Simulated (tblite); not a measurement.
Record of a relaxation.

Species: C₄H₇NSi.
Atom-mapped SMILES: `[CH3:1]/[CH:2]=[CH:3]/[SiH2:4][C:5]#[N:6]` (hydrogens: H7, H8, H9 on C1; H10 on C2; H11 on C3; H12, H13 on Si4)

Computed with GFN2-xTB (tblite), gas phase: L-BFGS steps from a force-field or distance-geometry start until the largest atomic force falls under 0.01 eV/Å. 8 of its 74 geometries are shown.

Step 0: E = -453.9969 eV, largest atomic force 3.280 eV/Å
```
atom  x, y, z in Å  |  force x, y, z in eV/Å
C1     -2.286   -0.003    0.064   -1.607   0.441  -1.141
C2     -0.916   -0.084   -0.462    1.437  -0.514   1.923
C3      0.067   -0.316    0.434   -0.733   0.230  -0.558
Si4     1.825   -0.431   -0.129    0.074  -1.164   0.039
C5      2.617    1.183    0.188    1.413   2.931   0.413
N6      3.103    2.224    0.379   -0.943  -2.034  -0.345
H7     -2.821   -0.966   -0.108    0.271   0.568   0.201
H8     -2.800    0.757   -0.578   -0.056  -0.466   0.794
H9     -2.357    0.268    1.136    0.175  -0.189  -0.807
H10    -0.651    0.018   -1.501   -0.471   0.023  -0.066
H11    -0.223   -0.419    1.482    0.233   0.042  -0.323
H12     1.853   -0.797   -1.537    0.100   0.157  -0.275
H13     2.584   -1.433    0.615    0.106  -0.025   0.144
```

Step 10: E = -454.2579 eV, largest atomic force 0.320 eV/Å
```
atom  x, y, z in Å  |  force x, y, z in eV/Å
C1     -2.343    0.016    0.018   -0.001   0.009   0.045
C2     -0.916   -0.095   -0.405    0.099  -0.047   0.185
C3      0.091   -0.325    0.439   -0.209   0.061  -0.234
Si4     1.873   -0.485   -0.126   -0.090  -0.062   0.024
C5      2.650    1.193    0.166    0.095   0.105   0.062
N6      3.102    2.226    0.380   -0.056  -0.147  -0.058
H7     -2.846   -0.944   -0.135    0.015   0.117   0.004
H8     -2.882    0.772   -0.556    0.121  -0.086   0.047
H9     -2.387    0.268    1.076   -0.138  -0.044  -0.020
H10    -0.732    0.001   -1.469    0.016  -0.041   0.044
H11    -0.145   -0.416    1.495    0.062   0.022  -0.077
H12     1.898   -0.750   -1.568    0.112   0.030   0.030
H13     2.633   -1.461    0.667   -0.026   0.085  -0.052
```

Step 21: E = -454.2749 eV, largest atomic force 0.063 eV/Å
```
atom  x, y, z in Å  |  force x, y, z in eV/Å
C1     -2.361    0.015    0.032    0.029  -0.003  -0.014
C2     -0.935   -0.107   -0.390   -0.041  -0.019  -0.032
C3      0.089   -0.323    0.428    0.058  -0.008   0.020
Si4     1.872   -0.486   -0.137   -0.010   0.048   0.013
C5      2.660    1.184    0.179   -0.019  -0.041  -0.036
N6      3.119    2.217    0.364    0.025   0.017   0.018
H7     -2.877   -0.929   -0.155   -0.021   0.026  -0.020
H8     -2.859    0.787   -0.551   -0.030   0.011   0.025
H9     -2.450    0.249    1.090    0.035  -0.025  -0.015
H10    -0.765   -0.031   -1.459   -0.009  -0.035   0.052
H11    -0.113   -0.397    1.493    0.007   0.018  -0.054
H12     1.985   -0.730   -1.579   -0.001   0.012   0.053
H13     2.630   -1.449    0.668   -0.022  -0.002  -0.010
```

Step 31: E = -454.2826 eV, largest atomic force 0.085 eV/Å
```
atom  x, y, z in Å  |  force x, y, z in eV/Å
C1     -2.372    0.006    0.033    0.036  -0.027   0.016
C2     -0.953   -0.146   -0.405   -0.001  -0.004  -0.003
C3      0.082   -0.306    0.412    0.065  -0.013   0.018
Si4     1.870   -0.461   -0.134    0.020   0.011  -0.024
C5      2.679    1.201    0.176   -0.016  -0.060   0.032
N6      3.170    2.218    0.372   -0.004  -0.003  -0.007
H7     -2.935   -0.899   -0.197   -0.002   0.018  -0.072
H8     -2.844    0.838   -0.490    0.016  -0.044   0.025
H9     -2.432    0.175    1.106    0.010   0.022   0.002
H10    -0.789   -0.129   -1.477   -0.058   0.011   0.044
H11    -0.104   -0.342    1.482   -0.042   0.061  -0.041
H12     2.031   -0.708   -1.568   -0.039   0.007  -0.018
H13     2.593   -1.446    0.674    0.016   0.020   0.026
```

Step 42: E = -454.2906 eV, largest atomic force 0.063 eV/Å
```
atom  x, y, z in Å  |  force x, y, z in eV/Å
C1     -2.371   -0.013    0.040   -0.018  -0.009  -0.001
C2     -0.965   -0.184   -0.419    0.041   0.033   0.035
C3      0.083   -0.274    0.393   -0.005   0.009  -0.015
Si4     1.871   -0.453   -0.137    0.033  -0.005  -0.011
C5      2.701    1.193    0.191    0.012   0.026   0.012
N6      3.207    2.203    0.387   -0.013  -0.023   0.003
H7     -2.973   -0.867   -0.271   -0.022   0.000  -0.012
H8     -2.804    0.879   -0.415   -0.014  -0.012   0.023
H9     -2.419    0.078    1.123   -0.030   0.009  -0.009
H10    -0.837   -0.223   -1.493    0.044  -0.026  -0.006
H11    -0.105   -0.226    1.460   -0.006   0.012   0.019
H12     2.022   -0.685   -1.574   -0.007  -0.026   0.000
H13     2.584   -1.429    0.696   -0.015   0.012  -0.040
```

Step 52: E = -454.2935 eV, largest atomic force 0.029 eV/Å
```
atom  x, y, z in Å  |  force x, y, z in eV/Å
C1     -2.376   -0.022    0.038   -0.007   0.003   0.000
C2     -0.965   -0.193   -0.411    0.016   0.005   0.017
C3      0.087   -0.242    0.398   -0.015  -0.002  -0.009
Si4     1.870   -0.446   -0.145    0.013  -0.009   0.004
C5      2.711    1.192    0.192    0.015   0.025   0.004
N6      3.220    2.196    0.409   -0.009  -0.020  -0.008
H7     -2.987   -0.851   -0.317    0.004  -0.004   0.000
H8     -2.795    0.894   -0.380    0.013  -0.003  -0.008
H9     -2.439    0.027    1.123   -0.001  -0.001  -0.004
H10    -0.831   -0.275   -1.483   -0.003  -0.008  -0.010
H11    -0.094   -0.151    1.464    0.003   0.001   0.022
H12     2.007   -0.699   -1.581   -0.009   0.011   0.008
H13     2.586   -1.429    0.676   -0.020   0.003  -0.017
```

Step 63: E = -454.2942 eV, largest atomic force 0.013 eV/Å
```
atom  x, y, z in Å  |  force x, y, z in eV/Å
C1     -2.376   -0.026    0.036    0.002   0.002  -0.001
C2     -0.962   -0.199   -0.404    0.001  -0.001  -0.001
C3      0.089   -0.234    0.407   -0.003  -0.008   0.005
Si4     1.869   -0.441   -0.145   -0.002  -0.001   0.000
C5      2.718    1.192    0.194    0.004  -0.001   0.004
N6      3.228    2.196    0.407    0.002  -0.008  -0.002
H7     -2.986   -0.851   -0.329   -0.004  -0.001   0.004
H8     -2.784    0.894   -0.384   -0.008   0.000  -0.006
H9     -2.450    0.020    1.120    0.003  -0.001   0.001
H10    -0.826   -0.295   -1.474    0.002  -0.001  -0.007
H11    -0.089   -0.134    1.472   -0.006   0.008   0.009
H12     1.990   -0.682   -1.584    0.002   0.005   0.000
H13     2.573   -1.441    0.664    0.006   0.006  -0.008
```

Step 73: E = -454.2944 eV, largest atomic force 0.009 eV/Å
```
atom  x, y, z in Å  |  force x, y, z in eV/Å
C1     -2.377   -0.027    0.034    0.001   0.002   0.003
C2     -0.962   -0.201   -0.401   -0.001  -0.001   0.000
C3      0.087   -0.233    0.413    0.001  -0.008  -0.003
Si4     1.865   -0.440   -0.143    0.005   0.002  -0.001
C5      2.721    1.189    0.199    0.003   0.008   0.000
N6      3.236    2.192    0.406    0.005  -0.001   0.007
H7     -2.986   -0.855   -0.327    0.001   0.001   0.005
H8     -2.786    0.890   -0.392   -0.002  -0.003  -0.006
H9     -2.451    0.026    1.117   -0.005  -0.001   0.003
H10    -0.821   -0.302   -1.470   -0.003  -0.001  -0.003
H11    -0.093   -0.127    1.478    0.001   0.004  -0.002
H12     1.983   -0.667   -1.584   -0.004  -0.003  -0.002
H13     2.578   -1.444    0.652   -0.002  -0.001   0.000
```

Task: Summarise the path.

Result: The energy falls by 0.2975 eV from step 0 to step 73; nine tenths of that is first reached at step 12. It rises by more than 0.2 meV at step 1. The largest force goes from 3.280 to 0.009 eV/Å. Among the bonds Si4–C5 changes most, from 1.826 to 1.871 Å; the atoms move by 0.205 Å rms after alignment.

Task: Follow the three bonds and two angles with the largest change from start to end.

Result: 
```tsv
step	E above end (eV)	largest force (eV/Å)	Si4–C5 (Å)	C1–H8 (Å)	C3–Si4 (Å)	C1–C2–H10 (°)	C1–C2–C3 (°)
0	0.2975	3.280	1.826	1.120	1.849	124.7	116.8
3	0.1373	1.758	1.863	1.085	1.848	121.6	119.3
6	0.0633	0.453	1.876	1.083	1.867	117.2	122.4
10	0.0365	0.320	1.872	1.092	1.876	115.7	123.8
13	0.0277	0.133	1.873	1.087	1.874	115.9	124.3
16	0.0233	0.103	1.869	1.088	1.872	115.3	125.2
19	0.0207	0.067	1.870	1.090	1.876	114.9	125.3
22	0.0189	0.073	1.875	1.087	1.878	114.9	125.2
25	0.0169	0.085	1.872	1.088	1.875	114.7	125.5
29	0.0140	0.099	1.871	1.091	1.876	115.2	125.3
32	0.0108	0.081	1.876	1.090	1.876	115.7	124.8
35	0.0068	0.098	1.873	1.089	1.874	115.5	124.5
38	0.0054	0.068	1.873	1.090	1.875	115.3	124.4
41	0.0041	0.057	1.873	1.091	1.874	115.0	124.4
44	0.0029	0.063	1.871	1.089	1.873	114.9	124.4
48	0.0012	0.056	1.871	1.089	1.875	115.1	124.6
51	0.0009	0.026	1.872	1.090	1.875	115.1	124.7
54	0.0007	0.018	1.872	1.090	1.875	115.1	124.9
57	0.0005	0.024	1.872	1.090	1.875	114.9	124.9
60	0.0004	0.027	1.872	1.090	1.874	114.8	125.0
63	0.0002	0.013	1.872	1.090	1.874	114.9	125.0
67	0.0001	0.018	1.872	1.090	1.875	115.0	125.0
70	0.0001	0.019	1.872	1.090	1.874	115.0	125.0
73	0.0000	0.009	1.871	1.090	1.875	115.0	125.0
```

What follows is the cost of the whole relaxation. The run took 0.59 s on one thread, Arm Neoverse N1 (aarch64), no GPU, shared host.
